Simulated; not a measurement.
The numbers below are computed, except where a source is named.
Task: All-electron atom: Cn I in [Rn] 5f14 6d10 7s2 (a chosen configuration; the ground configuration is not known). Code: a radial shooting solver on a logarithmic mesh with Libxc functionals. Model: Dirac Kohn-Sham, LDA (Slater exchange, Perdew-Wang correlation), spin-unpolarised, spherical densities, point nucleus. Some entries of the table are withheld. Estimate them.

orbital,occ.,eigenvalue (eV),<r> (bohr),r(max) (bohr)
1s1/2,2,-192819.7,0.009725,0.005193
2s1/2,2,-39185.61,0.03998,(1)
2p1/2,2,-37944.14,0.03116,0.02250
2p3/2,4,-27048.29,0.04462,0.03459
3s1/2,2,-10480.22,0.1062,0.09926
3p1/2,2,(2),0.09852,0.09055
3p3/2,4,(3),0.1225,0.1140
3d3/2,4,-6535.043,0.1044,0.08611
3d5/2,6,-6087.809,0.1109,0.09181
4s1/2,2,-2984.747,(4),0.2201
4p1/2,2,-2728.819,0.2244,0.2150
4p3/2,4,-1978.302,0.2684,0.2580
4d3/2,4,-1607.855,0.2597,0.2439
4d5/2,6,-1487.578,0.2713,0.2549
4f5/2,6,-1000.984,(5),(6)
4f7/2,8,-965.6136,(7),(8)
5s1/2,2,-770.0864,0.4516,0.4386
5p1/2,2,-658.1188,(9),0.4436
5p3/2,4,-442.5437,(10),0.5246
5d3/2,4,-287.6222,0.5785,0.5422
5d5/2,6,-257.3884,0.6044,0.5650
6s1/2,2,-136.6422,0.9257,0.8707
6p1/2,2,-97.0523,0.9920,0.9169
5f5/2,6,-75.0517,0.7036,0.6086
5f7/2,8,-68.7308,0.7208,0.6213
6p3/2,4,-52.6427,1.232,1.114
6d3/2,4,-10.3400,1.667,1.346
7s1/2,2,-9.7672,2.442,2.063
6d5/2,6,-7.1455,1.829,1.436

Result: 
(1) 2s1/2 r(max) (bohr): 0.03438
(2) 3p1/2 eigenvalue (eV): -9933.300
(3) 3p3/2 eigenvalue (eV): -7298.024
(4) 4s1/2 <r> (bohr): 0.2283
(5) 4f5/2 <r> (bohr): 0.2505
(6) 4f5/2 r(max) (bohr): 0.2081
(7) 4f7/2 <r> (bohr): 0.2559
(8) 4f7/2 r(max) (bohr): 0.2128
(9) 5p1/2 <r> (bohr): 0.4602
(10) 5p3/2 <r> (bohr): 0.5469

Time and hardware: the calculation behind this took 0.25 s of wall time on one thread (processor not recorded).
